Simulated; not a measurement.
Cn I, 112 electrons, occupied as [Rn] 5f14 6d10 7s2 (a chosen configuration; the ground configuration is not known). Method: non-relativistic Kohn-Sham, r2SCAN, spin-polarised, spherical densities, point nucleus; meta-GGA in the generalised Kohn-Sham scheme; relativity is left out, which matters for an element this heavy; computed with a radial shooting solver on a logarithmic mesh with Libxc functionals.

Normalised radial functions P(r) = r R(r), r in bohr:

```
   r/bohr * 6s, o 6d, + 7s (the largest magnitude, 1.11, reaches the edge; | marks zero, & curves that meet)
 0.002621                             o+*
 0.003076                             o+ *
 0.003609                             o+ *
 0.004236                             o+ *
 0.004971                             o+ *
 0.005833                             o+  *
 0.006845                             o+  *
 0.008033                             o+  *
 0.009502                             o+ *
  0.01115                             o+ *
  0.01309                             o+*
  0.01536                             &*
  0.01802                             &o
  0.02115                           *+|o
  0.02482                         *  +|o
  0.02912                        *   +| o
  0.03418                       *   + |  o
  0.04011                       *   + |  o
  0.04707                        *   +|   o
  0.05523                           *+|    o
  0.06481                             +*   o
  0.07667                             |+   &
  0.08998                             | + o  *
   0.1056                             | +o    *
   0.1239                             o +   *
   0.1454                          o  +*
   0.1706                       o*   +|
   0.2002                   *  o   +  |
    0.235                  *   o   +  |
   0.2758                      *   o+ |
   0.3236                             |+&
   0.3798                             |  +   o   *
   0.4457                             |    +    o    *
    0.523                             |   +     o  *
   0.6186                             +  *  o
    0.726                   *     +  o|
    0.852        *           o  +     |
   0.9998  *          o        +      |
    1.173  *      o              +    |
    1.377       &                     +
    1.616         o   *               |    +
    1.896            o       *        |         +
    2.225                o       *    |            +
    2.611                    o      * |              +
    3.064                       o    *|              +
    3.596                         o   *            +
    4.254                           o *          +
    4.992                            o*       +
    5.858                             &    +
    6.874                             &  +
    8.067                             & +
    9.467                             &+
    11.11                             &
```

6s: eigenvalue -80.735 eV, 5 radial nodes at r = 0.0170, 0.0623, 0.150, 0.314, 0.645 bohr, <r> = 1.17 bohr, 90 % of the charge inside 1.65 bohr. 6d: eigenvalue -12.810 eV, 3 radial nodes at r = 0.123, 0.307, 0.714 bohr, <r> = 1.66 bohr, 90 % of the charge inside 2.50 bohr. 7s: eigenvalue -4.991 eV, 6 radial nodes at r = 0.0170, 0.0623, 0.150, 0.312, 0.627, 1.39 bohr, <r> = 3.39 bohr, 90 % of the charge inside 5.05 bohr.

Time and hardware: the run behind this needed 0.54 s on one thread (processor not recorded).
